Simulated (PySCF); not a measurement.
A GIAO shielding run with PySCF 2.14 (density fitting, non-relativistic, gas phase) on SMILES C(=C(\SC)[SiH3])/[SiH2]P, C3H11PSSi2:

```
$ OMP_NUM_THREADS=1 python probes_run.py task.json out

{"job": {"kind": "nmr", "xc": "PBE0", "basis": "pcSseg-1"}, "charge": 0, "multiplicity": 1}
C     -2.965331    -1.434991     0.021608
S     -2.489210     0.161956    -0.705642
C     -0.804273     0.404296    -0.242555
Si    -0.181775     2.090067    -0.848942
C     -0.089285    -0.482187     0.454162
Si     1.694773    -0.264382     0.987478
P      3.036017    -0.383433    -0.821829
H     -4.010647    -1.571211    -0.236837
H     -2.369375    -2.233024    -0.411716
H     -2.848349    -1.399258     1.101203
H     -1.116016     2.587622    -1.855878
H      1.161583     1.911757    -1.403822
H     -0.154580     2.993583     0.305770
H     -0.547540    -1.414784     0.762125
H      1.908761     1.010914     1.684447
H      2.014289    -1.358156     1.917809
H      3.915799    -1.294556    -0.267977
H      3.836400     0.682102    -0.451062
```

Hardware: 1 thread of an Intel Xeon, shared host. The job also computes population analyses, field gradients.

**Question.** How large is the calculation?

**Answer.** 88 electrons, 202 basis functions and 1143 auxiliary functions.

**Question.** How long does it take, and how much memory does it need?

**Answer.** 110 s of wall time, with 14 SCF cycles and 5 response iterations; peak memory 0.85 GiB. Times on a shared host scatter by some tens of per cent.
